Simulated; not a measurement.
`N[Si]1(O)OB1Cl`. Total charge 0; spin multiplicity 1.

Z-matrix (Å, degrees):
```
Si
O 1 1.632
O 1 1.722 2 107.8
N 1 1.689 2 108.6 3 -132.2
B 1 1.875 2 123.9 3 46.1
H 2 0.958 1 117.3 3 172.3
H 4 1.007 1 122.6 2 32.6
H 4 1.006 1 121.3 2 -169.9
Cl 5 1.732 1 168.7 2 99.2
```

Question: List the harmonic frequencies (cm⁻¹, unscaled) at PBE0-D4/def2-TZVP. (Best estimate.)

Answer: Computed: 104, 203, 234, 243, 266, 331, 349, 379, 408, 437, 640, 796, 804, 913, 954, 1063, 1355, 1573, 3607, 3709, 3928.

Question: Is this a minimum?

Answer: Yes, all 21 modes are real.

Question: Give the ideal-gas thermochemistry at 298.15 K and 1 bar (rigid rotor, harmonic oscillator; point group C1, symmetry number 1).

Answer: Zero-point energy 133.4 kJ/mol; H(298) − E = 156.0 kJ/mol; entropy 358.5 J/(mol·K), of which translation 168.9, rotation 118.0, vibration 71.6; G(298) − E = 49.1 kJ/mol.

Question: Rotational constants (cm⁻¹)?

Answer: 0.1909, 0.03899, 0.0357.

Wall times of runs on this molecule (9 atoms): PBE0-D4/def2-TZVP relaxation, 56 s; PBE0-D4/def2-TZVP vibrational analysis, 3.1 min. They ran on 4 threads of Arm Neoverse V1. The hosts were shared, so the times are rough. The program was a development build.
